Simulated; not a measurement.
The numbers below are computed, except where a source is named.
Species: the uranium ion U43+. Configuration: [Kr] 4d10 4f3.

Level of theory: Dirac Kohn-Sham, revPBE, spin-unpolarised, spherical densities, finite nucleus; open shells fill j = l - 1/2 first; Fermi nuclear charge, rms radius 5.8571 fm (a radial shooting solver on a logarithmic mesh with Libxc functionals).

Energy parts (eV):
| part | energy |
|---|---|
| total | -732765.71 |
| kinetic | 902392.64 |
| electron-nucleus | -1799269.83 |
| Hartree | 175086.26 |
| exchange-correlation | -10974.78 |

Orbitals (lengths in bohr, moments of r in powers of bohr):
| orbital | occ. | eigenvalue (eV) | <r^4> | <r> | small-component weight |
|---|---|---|---|---|---|
| 1s1/2 | 2 | -117492.6 | 1.963e-07 | 0.01366 | 1.27e-01 |
| 2s1/2 | 2 | -23441.45 | 0.00002663 | 0.05655 | 3.00e-02 |
| 2p1/2 | 2 | -22691.55 | 0.00001520 | 0.04576 | 3.02e-02 |
| 2p3/2 | 4 | -18864.55 | 0.00002870 | 0.05599 | 2.55e-02 |
| 3s1/2 | 2 | -7270.070 | 0.0009241 | 0.1465 | 1.04e-02 |
| 3p1/2 | 2 | -6928.062 | 0.0007810 | 0.1375 | 1.04e-02 |
| 3p3/2 | 4 | -6035.687 | 0.001226 | 0.1555 | 9.02e-03 |
| 3d3/2 | 4 | -5491.324 | 0.0007713 | 0.1340 | 8.88e-03 |
| 3d5/2 | 6 | -5309.920 | 0.0008767 | 0.1393 | 8.54e-03 |
| 4s1/2 | 2 | -3046.552 | 0.01544 | 0.3049 | 4.21e-03 |
| 4p1/2 | 2 | -2892.178 | 0.01520 | 0.3010 | 4.13e-03 |
| 4p3/2 | 4 | -2624.601 | 0.02168 | 0.3303 | 3.67e-03 |
| 4d3/2 | 4 | -2380.686 | 0.02036 | 0.3199 | 3.50e-03 |
| 4d5/2 | 6 | -2327.755 | 0.02232 | 0.3280 | 3.39e-03 |
| 4f5/2 | 3 | -2027.522 | 0.01687 | 0.3009 | 3.09e-03 |
| 4f7/2 | 0 | -2011.810 | 0.01755 | 0.3044 | 3.05e-03 |

The highest occupied level is 4f5/2 at -2027.5 eV. The electron density at the nucleus is 6.131e+06 e/bohr^3.

The calculation behind this needed 0.1 s of wall time on one thread (processor not recorded).
